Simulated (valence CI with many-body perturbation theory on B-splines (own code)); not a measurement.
E1 transitions of Rn LV

Method: relativistic CI+MBPT: four valence electrons over a frozen Dirac-Fock core [Ar] 3d10, a basis of 11 s, 11 p, 9 d, 7 f, 5 g, 2 h, 1 i functions for each j, with the one-electron correlation potential Σ1, the two-electron term Σ2, the three-electron term Σ3, Breit, model QED; selected CI, second order for the rest (own B-spline code, finite nucleus).

No measured spectrum was set against this ion. As an estimate, large intervals hold to a few tenths of a per cent, small ones and those within an open d or f shell to about a per cent.

Lines 201 to 250 of 256 in falling wavelength, among levels below 840.90 eV, chosen from the strongest by gf and those to the six lowest levels. Wavelengths and rates use the calculated energies. Electric multipoles are in the length gauge, E1 and E2 with the static RPA response of the core. Weak lines are less certain than strong ones. Lines between different terms over intervals too small for the method are left out, as are lines whose strength nearly cancels. The highest levels of a list are the least certain.

Levels are named by their leading jj configuration (3d3/2^4 stands for four electrons in 3d with j = 3/2), which in mixed levels can hold well under half, so a name can repeat and another be missing. Letters in brackets count levels of one name in rising energy.

```
λ vac (Å)                           Upper                   Lower   A (s⁻¹)  S (a.u.) with core polarisation  S without
    29.45          (4s^2 4p3/2 4d3/2) J=2  (4s^2 4p1/2 4p3/2) J=2  2.46e+12                         1.55e-01   1.63e-01
    29.42  (4s 4p1/2 4p3/2 4d5/2) J=3 [d]  (4s^2 4p1/2 4d3/2) J=2  2.25e+09                         1.98e-04   2.08e-04
    29.29          (4s^2 4p3/2 4d3/2) J=3  (4s^2 4p1/2 4p3/2) J=2  3.02e+12                         2.62e-01   2.76e-01
    29.29          (4s^2 4p3/2 4d3/2) J=1  (4s^2 4p1/2 4p3/2) J=2  4.67e+11                         1.74e-02   1.83e-02
    29.24  (4s 4p1/2 4p3/2 4d5/2) J=2 [d]  (4s^2 4p1/2 4d3/2) J=2  4.18e+09                         2.58e-04   2.72e-04
    29.22  (4s 4p1/2 4p3/2 4d3/2) J=3 [b]  (4s 4p1/2^2 4p3/2) J=2  2.96e+12                         2.55e-01   2.69e-01
    29.20  (4s 4p1/2 4p3/2 4d3/2) J=1 [d]  (4s 4p1/2^2 4p3/2) J=1  4.08e+12                         1.50e-01   1.58e-01
    29.17  (4s 4p1/2 4p3/2 4d3/2) J=1 [b]  (4s 4p1/2^2 4p3/2) J=2  2.42e+12                         8.90e-02   9.38e-02
    29.11  (4s 4p1/2 4p3/2 4d3/2) J=2 [c]  (4s 4p1/2^2 4p3/2) J=2  3.56e+12                         2.17e-01   2.28e-01
    29.08          (4s^2 4p3/2 4d3/2) J=2  (4s^2 4p1/2 4p3/2) J=1  1.74e+12                         1.05e-01   1.11e-01
    28.97  (4s 4p1/2 4p3/2 4d3/2) J=1 [c]  (4s 4p1/2^2 4p3/2) J=2  9.99e+11                         3.60e-02   3.79e-02
    28.93          (4s^2 4p3/2 4d3/2) J=1  (4s^2 4p1/2 4p3/2) J=1  3.11e+12                         1.11e-01   1.17e-01
    28.92          (4s^2 4p3/2 4d3/2) J=0  (4s^2 4p1/2 4p3/2) J=1  3.41e+12                         4.07e-02   4.29e-02
    28.89  (4s 4p1/2 4p3/2 4d3/2) J=3 [c]  (4s 4p1/2^2 4p3/2) J=2  3.25e+11                         2.71e-02   2.85e-02
    28.88  (4s 4p1/2 4p3/2 4d3/2) J=0 [b]  (4s 4p1/2^2 4p3/2) J=1  3.32e+12                         3.95e-02   4.16e-02
    28.85          (4s^2 4p1/2 4d3/2) J=1      (4s^2 4p1/2^2) J=0  4.77e+12                         1.70e-01   1.79e-01
    28.85  (4s 4p1/2 4p3/2 4d3/2) J=2 [d]  (4s 4p1/2^2 4p3/2) J=1  2.86e+12                         1.69e-01   1.78e-01
    28.47  (4s 4p1/2 4p3/2 4d5/2) J=2 [a]  (4s 4p1/2^2 4p3/2) J=1  1.20e+09                         6.84e-05   7.22e-05
    28.01  (4s 4p1/2 4p3/2 4d3/2) J=1 [d]  (4s 4p1/2^2 4p3/2) J=2  9.19e+09                         2.99e-04   3.15e-04
    27.68  (4s 4p1/2 4p3/2 4d3/2) J=2 [d]  (4s 4p1/2^2 4p3/2) J=2  8.11e+10                         4.24e-03   4.47e-03
    27.65  (4s 4p1/2 4p3/2 4d5/2) J=1 [a]  (4s 4p1/2^2 4p3/2) J=1  4.12e+11                         1.29e-02   1.36e-02
    27.47  (4s 4p1/2 4p3/2 4d5/2) J=2 [b]  (4s 4p1/2^2 4p3/2) J=1  1.05e+11                         5.36e-03   5.65e-03
    27.33  (4s 4p1/2 4p3/2 4d5/2) J=2 [a]  (4s 4p1/2^2 4p3/2) J=2  2.35e+10                         1.18e-03   1.25e-03
    26.98          (4s^2 4p3/2 4d5/2) J=2  (4s^2 4p1/2 4p3/2) J=2  1.02e+09                         4.96e-05   5.23e-05
    26.95  (4s 4p1/2 4p3/2 4d5/2) J=1 [b]  (4s 4p1/2^2 4p3/2) J=1  3.74e+10                         1.08e-03   1.14e-03
    26.91  (4s 4p1/2 4p3/2 4d5/2) J=3 [a]  (4s 4p1/2^2 4p3/2) J=2  1.39e+11                         9.35e-03   9.85e-03
    26.68          (4s^2 4p3/2 4d5/2) J=2  (4s^2 4p1/2 4p3/2) J=1  4.75e+09                         2.22e-04   2.35e-04
    26.59  (4s 4p1/2 4p3/2 4d5/2) J=3 [b]  (4s 4p1/2^2 4p3/2) J=2  1.28e+11                         8.32e-03   8.77e-03
    26.58  (4s 4p1/2 4p3/2 4d5/2) J=1 [a]  (4s 4p1/2^2 4p3/2) J=2  3.88e+09                         1.08e-04   1.14e-04
    26.53  (4s 4p1/2 4p3/2 4d5/2) J=1 [c]  (4s 4p1/2^2 4p3/2) J=1  2.68e+09                         7.39e-05   7.83e-05
    26.48      (4s 4p1/2 4p3/2 4d5/2) J=0  (4s 4p1/2^2 4p3/2) J=1  3.86e+11                         3.54e-03   3.73e-03
    26.44  (4s 4p1/2 4p3/2 4d5/2) J=2 [c]  (4s 4p1/2^2 4p3/2) J=1  4.91e+06                         2.24e-07   2.43e-07
    26.41  (4s 4p1/2 4p3/2 4d5/2) J=2 [b]  (4s 4p1/2^2 4p3/2) J=2  5.77e+10                         2.62e-03   2.76e-03
    26.20  (4s 4p1/2 4p3/2 4d5/2) J=2 [d]  (4s 4p1/2^2 4p3/2) J=1  1.78e+10                         7.91e-04   8.33e-04
    26.09          (4s^2 4p3/2 4d5/2) J=3  (4s^2 4p1/2 4p3/2) J=2  2.18e+10                         1.33e-03   1.41e-03
    26.09  (4s 4p1/2 4p3/2 4d5/2) J=3 [c]  (4s 4p1/2^2 4p3/2) J=2  2.83e+10                         1.74e-03   1.83e-03
    25.93  (4s 4p1/2 4p3/2 4d5/2) J=1 [b]  (4s 4p1/2^2 4p3/2) J=2  3.12e+10                         8.07e-04   8.50e-04
    25.88          (4s^2 4p3/2 4d5/2) J=1  (4s^2 4p1/2 4p3/2) J=2  1.87e+10                         4.80e-04   5.04e-04
    25.59          (4s^2 4p3/2 4d5/2) J=1  (4s^2 4p1/2 4p3/2) J=1  8.59e+09                         2.13e-04   2.25e-04
    25.54  (4s 4p1/2 4p3/2 4d5/2) J=1 [c]  (4s 4p1/2^2 4p3/2) J=2  9.78e+08                         2.41e-05   2.50e-05
    25.46  (4s 4p1/2 4p3/2 4d5/2) J=2 [c]  (4s 4p1/2^2 4p3/2) J=2  5.75e+09                         2.34e-04   2.46e-04
    25.37  (4s 4p1/2 4p3/2 4d5/2) J=3 [d]  (4s 4p1/2^2 4p3/2) J=2  3.00e+10                         1.69e-03   1.78e-03
    25.24  (4s 4p1/2 4p3/2 4d5/2) J=2 [d]  (4s 4p1/2^2 4p3/2) J=2  7.93e+10                         3.15e-03   3.32e-03
    21.97                (4s 4p3/2^3) J=2  (4s^2 4p1/2 4p3/2) J=2  2.05e+09                         5.36e-05   5.62e-05
    21.77                (4s 4p3/2^3) J=2  (4s^2 4p1/2 4p3/2) J=1  2.54e+09                         6.47e-05   6.79e-05
    21.67      (4s 4p1/2 4p3/2^2) J=1 [a]      (4s^2 4p1/2^2) J=0  5.02e+09                         7.55e-05   7.93e-05
    21.52      (4s 4p1/2 4p3/2^2) J=1 [b]      (4s^2 4p1/2^2) J=0  7.39e+08                         1.09e-05   1.14e-05
    21.26                (4s 4p3/2^3) J=1  (4s^2 4p1/2 4p3/2) J=2  2.88e+09                         4.10e-05   4.30e-05
    21.07                (4s 4p3/2^3) J=1  (4s^2 4p1/2 4p3/2) J=1  4.00e+07                         5.54e-07   5.66e-07
    20.95          (4s 4p1/2^2 4f5/2) J=2  (4s^2 4p1/2 4p3/2) J=2  7.45e+08                         1.69e-05   1.78e-05
```

Cost: the calculation behind this took 2.7 min of wall time on one thread of Intel Xeon 6975P-C (Granite Rapids). The host was shared with other jobs, which can slow a run.
